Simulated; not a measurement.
The numbers below are computed, except where a source is named.
Rg I, configuration [Rn] 5f14 6d10 7s1 (a chosen configuration; the ground configuration is not known). Code: a radial shooting solver on a logarithmic mesh with Libxc functionals. Model: scalar-relativistic Kohn-Sham, MS2 meta-GGA, spin-polarised, spherical densities, finite nucleus; open shells are filled with parallel spins first (spin-orbit coupling, left out, can overturn this in heavy ions); meta-GGA in the generalised Kohn-Sham scheme; Fermi nuclear charge, rms radius 6.05 fm (estimated from 0.836 A^(1/3) + 0.57 fm).

Normalised radial functions P(r) = r R(r), r in bohr:

```
   r/bohr * 6p down, o 7s down (the largest magnitude, 1.1, reaches the edge; | marks zero, & curves that meet)
0.0009876                             *o
  0.00115                             *o
 0.001349                             *o
 0.001571                             *o
 0.001843                             *o
 0.002146                             * o
 0.002518                             |*o
 0.002932                             |*o
  0.00344                             |*o
 0.004005                             |*o
   0.0047                             |&
 0.005471                             |o*
 0.006421                             |o*
 0.007475                             |o*
 0.008772                             o  *
  0.01021                             o  *
  0.01198                             o   *
  0.01395                            o|    *
  0.01637                            o|    *
  0.01906                           o |    *
  0.02237                           o |     *
  0.02604                           o |    *
  0.03056                           o |    *
  0.03557                            o|  *
  0.04174                            o|*
   0.0486                            *|o
  0.05703                         *   | o
  0.06639                       *     |  o
  0.07791                      *      |  o
   0.0907                      *      |  o
   0.1064                        *    |o
   0.1239                            &|
   0.1454                          o  |   *
   0.1693                         o   |       *
   0.1986                         o   |         *
   0.2313                           o |        *
   0.2714                             |o *
   0.3159                         *   |   o
   0.3708                 *           |     o
   0.4316              *              |    o
   0.5065                 *           |o
   0.5897                         &   |
    0.692                     o       |      *
   0.8056                    o        |                 *
   0.9453                       o     |                        *
    1.101                            o|                          *
    1.291                             |     o                 *
    1.503                             |          o       *
    1.764                             |            *  o
    2.054                             |       *         o
     2.41                             |   *            o
    2.806                             | *            o
    3.293                             |*          o
    3.834                             *        o
    4.499                             *     o
    5.237                             *  o
    6.146                             * o
    7.155                             *o
    8.396                             &
```

6p down: eigenvalue -56.065 eV, 4 radial nodes at r = 0.0459, 0.130, 0.291, 0.625 bohr, <r> = 1.20 bohr, 90 % of the charge inside 1.71 bohr. 7s down (empty): eigenvalue -7.946 eV, 6 radial nodes at r = 0.0103, 0.0454, 0.118, 0.255, 0.520, 1.13 bohr, <r> = 2.57 bohr, 90 % of the charge inside 3.81 bohr.

Cost: the calculation behind this took 0.35 s of wall time on one thread (processor not recorded).
